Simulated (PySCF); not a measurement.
## NQR parameters of Mo(CO)6, C6MoO6

Geometry:
```
atom   x (Å)   y (Å)   z (Å)
 Mo1   0.002   0.001   0.002
  C2  -0.014   0.001   1.982
  O3  -0.033   0.006   3.116
  C4   0.008   0.010  -1.978
  O5   0.007   0.023  -3.112
  C6   1.982   0.003   0.003
  O7   3.117  -0.003  -0.007
  C8  -1.977  -0.014  -0.012
  O9  -3.112  -0.028  -0.024
 C10  -0.006   1.980   0.007
 O11  -0.011   3.115   0.013
 C12   0.014  -1.979   0.003
 O13   0.025  -3.114   0.008
```

Level of theory for the field gradients with picture change: PBE/x2c-SVPall-2c (x2c-SVPall-2c with s functions decontracted on Mo), 2c X2C, spin–orbit coupling included (SNSO), IEF-PCM dichloromethane, finite nuclei, GFN2-xTB geometry (PySCF 2.14 with density-fitted X2C routines). The geometry comes from tight binding, so the shape of the complex may be an artefact.

Quadrupole moments (barn): 17O -0.02558.

Q: Give Vzz, the asymmetry η and eQq/h.

A: 
| nucleus | atoms | Vzz (au) | η | eQq/h (MHz) |
| --- | --- | --- | --- | --- |
| 17O | O3/O5/O7/O9/O11/O13 | -0.153 | 0.00 | 0.92 |

The PySCF run behind this (13 atoms in its input) took 83 s on one thread of Intel Xeon 6975P-C, with a peak memory of 1.5 GiB. The host was shared with other jobs.
